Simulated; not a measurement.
Reactions of C₃H₈OSi, SMILES `CC([SiH3])=CO`.

Program: an electronic-structure code. Geometries: PBE0-D4/def2-TZVP. ΔE: electronic, gas phase. CBS: MP2 limit from def2 TZ/QZ plus the TZ coupled-cluster correction, frozen cores. This one scheme is used for every species. Double bonds are as drawn, so ΔE can hold a change between cis and trans. For Se outer-core shells are correlated without core-valence functions, which leaves a few kJ/mol of doubt a bond. Scalar relativity is left out up to krypton. Each species was taken in one conformer, which may not be the lowest.

Question: Order these by ΔE at CCSD(T)/CBS, lowest first. (Estimate.)
A. `C/C([SiH3])=C\O` + `NC[SeH]` → `NC[Se][SiH3]` + `C/C=C/O`
B. `C/C([SiH3])=C\O` → `C/C=C/O` + `[SiH2]`
C. `C/C([SiH3])=C\O` + NH₃ → `N/C([SiH3])=C\O` + CH₄
D. `C/C([SiH3])=C\O` → `C1C[SiH2]CO1`
E. `C/C([SiH3])=C\O` → `C1CO[SiH2]C1`
F. `C/C([SiH3])=C\O` → `CC(C)O[SiH]`

Answer: E (-1.69 eV), A (-0.67 eV), F (-0.38 eV), D (-0.17 eV), C (+0.10 eV), B (+2.51 eV).

Largest T1 diagnostic: 0.014, for `[SiH2]`.

Wall times of runs on species here: PBE0-D4/def2-TZVP vibrational analysis (10 runs), 0.9 s to 3.4 min each. They ran on 2 to 4 threads of various AMD EPYC, Arm Neoverse and Intel Xeon processors (where recorded). Some shared hosts; development build.
